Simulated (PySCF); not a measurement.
First SCF of a structure search on singlet ThO₂, at a hand-made bent geometry. PySCF input:

```python
from pyscf import gto, scf, dft
mol = gto.M(atom='''
Th     0.000000     0.000000     0.000000
O      1.638300     0.000000     1.147200
O     -1.638300     0.000000     1.147200''',
    basis={'Th': 'Stuttgart RSC 1997', 'O': 'def2-TZVP'},
    ecp={'Th': 'Stuttgart RSC 1997'},
    charge=0, spin=0)
mf = dft.RKS(mol, xc='PBE')
mf.grids.atom_grid = (50, 194)
mf.grids.prune = None
aux = {'Th': 'AutoAux', 'O': 'def2-universal-JKFIT'}  # AutoAux: made from the orbital basis by basis_set_exchange (get_aux=1)
mf = mf.density_fit(auxbasis=aux)
mf.conv_tol = 1e-08
mf.diis_space = 10
mf.max_cycle = 60
mf.verbose = 4
# dm0: spherical densities of the free atoms in this basis, scaled to the electron count
mf.diis, mf.max_cycle = scf.ADIIS(), 15
mf.kernel(dm0)
mf.diis, mf.max_cycle = True, 60
mf.kernel(mf.make_rdm1())
```

Excerpt of the output (cycles and frontier levels):

```
init E= -557.993746219275
  HOMO = -0.419573617900133  LUMO = -0.1706069852945  gap/eV = 6.77473
cycle= 1 E= -557.511565535397  delta_E= 0.482  |g|= 1.72  |ddm|= 6.05
  HOMO = -0.128889433995932  LUMO = -0.105400779880439  gap/eV = 0.63916
cycle= 2 E= -535.618387506203  delta_E= 21.9  |g|= 7.18  |ddm|= 5.44
  HOMO = -0.0711746977083934  LUMO = -0.0418920852732928  gap/eV = 0.79682
cycle= 3 E= -554.171545690738  delta_E= -18.6  |g|= 3.86  |ddm|= 3.98
  HOMO = -0.183172986805635  LUMO = -0.126463993076264  gap/eV = 1.54313
cycle= 4 E= -557.778694439808  delta_E= -3.61  |g|= 1.44  |ddm|= 3.46
  HOMO = -0.169666437030322  LUMO = -0.0939800197019558  gap/eV = 2.05953
cycle= 5 E= -558.031067669219  delta_E= -0.252  |g|= 0.696  |ddm|= 1.47
  HOMO = -0.233462984523283  LUMO = -0.135477231261323  gap/eV = 2.66633
cycle= 6 E= -558.088795143992  delta_E= -0.0577  |g|= 0.475  |ddm|= 3.23
  HOMO = -0.170876539333261  LUMO = -0.118364544905159  gap/eV = 1.42892
cycle= 7 E= -558.090720227713  delta_E= -0.00193  |g|= 0.458  |ddm|= 2.06
  HOMO = -0.203309242925955  LUMO = -0.115494622172761  gap/eV = 2.38956
cycle= 8 E= -558.113520298023  delta_E= -0.0228  |g|= 0.284  |ddm|= 0.537
  HOMO = -0.195901641364496  LUMO = -0.124482158403712  gap/eV = 1.94342
cycle= 9 E= -558.115563787438  delta_E= -0.00204  |g|= 0.276  |ddm|= 0.505
  HOMO = -0.18773455551274  LUMO = -0.118385594466087  gap/eV = 1.88708
cycle= 10 E= -558.127291571502  delta_E= -0.0117  |g|= 0.119  |ddm|= 0.55
  HOMO = -0.200438052298724  LUMO = -0.120533534857614  gap/eV = 2.17431
cycle= 11 E= -558.128107241093  delta_E= -0.000816  |g|= 0.0983  |ddm|= 0.396
  HOMO = -0.194194926123197  LUMO = -0.119348278569298  gap/eV = 2.03668
cycle= 12 E= -558.12969528088  delta_E= -0.00159  |g|= 0.0113  |ddm|= 0.209
  HOMO = -0.195368848292903  LUMO = -0.119781580115365  gap/eV = 2.05683
cycle= 13 E= -558.129654585231  delta_E= 4.07e-05  |g|= 0.0196  |ddm|= 0.0594
  HOMO = -0.19484997094434  LUMO = -0.119535528535657  gap/eV = 2.04941
cycle= 14 E= -558.129709715404  delta_E= -5.51e-05  |g|= 0.00498  |ddm|= 0.0288
  HOMO = -0.194264467248134  LUMO = -0.119552978923874  gap/eV = 2.03300
cycle= 15 E= -558.129699931318  delta_E= 9.78e-06  |g|= 0.00847  |ddm|= 0.0124
SCF not converged.
init E= -558.129699931318
  HOMO = -0.195952862158636  LUMO = -0.119143332661995  gap/eV = 2.09009
cycle= 1 E= -558.129425752531  delta_E= 0.000274  |g|= 0.0387  |ddm|= 0.0257
  HOMO = -0.188931186566384  LUMO = -0.121401986908236  gap/eV = 1.83756
cycle= 2 E= -558.122616925886  delta_E= 0.00681  |g|= 0.192  |ddm|= 0.124
  HOMO = -0.194390777336676  LUMO = -0.119410364164676  gap/eV = 2.04032
cycle= 3 E= -558.129709895529  delta_E= -0.00709  |g|= 0.00471  |ddm|= 0.106
  HOMO = -0.194615370990461  LUMO = -0.119503505105868  gap/eV = 2.04390
cycle= 4 E= -558.129713359351  delta_E= -3.46e-06  |g|= 0.000478  |ddm|= 0.0101
  HOMO = -0.194610526974684  LUMO = -0.119505489509613  gap/eV = 2.04371
cycle= 5 E= -558.1297133885  delta_E= -2.91e-08  |g|= 0.000214  |ddm|= 0.000901
  HOMO = -0.19461035983845  LUMO = -0.119499557469304  gap/eV = 2.04387
cycle= 6 E= -558.12971339865  delta_E= -1.01e-08  |g|= 4.07e-05  |ddm|= 0.000166
  HOMO = -0.194613344871008  LUMO = -0.119499985951588  gap/eV = 2.04394
cycle= 7 E= -558.129713398976  delta_E= -3.27e-10  |g|= 5.62e-06  |ddm|= 9.06e-05
  HOMO = -0.194614375580703  LUMO = -0.119499661951778  gap/eV = 2.04398
Extra cycle  E= -558.129713398843  delta_E= 1.34e-10  |g|= 2.71e-05  |ddm|= 2.08e-05
converged SCF energy = -558.129713398843
```

No lower solution of this spin was found from smeared starts or by a stability analysis within the restricted form, which does not test spin polarisation.

With an element this heavy the missing spin–orbit coupling can shift these numbers.

The search for the lowest solution, 3 starts and the stability check together, took 26 s on 4 threads of a shared Arm Neoverse V2 host, with 149 basis functions; the process peaked at 0.65 GiB. Launch command: `OMP_NUM_THREADS=4 python axn.py task.json out`.
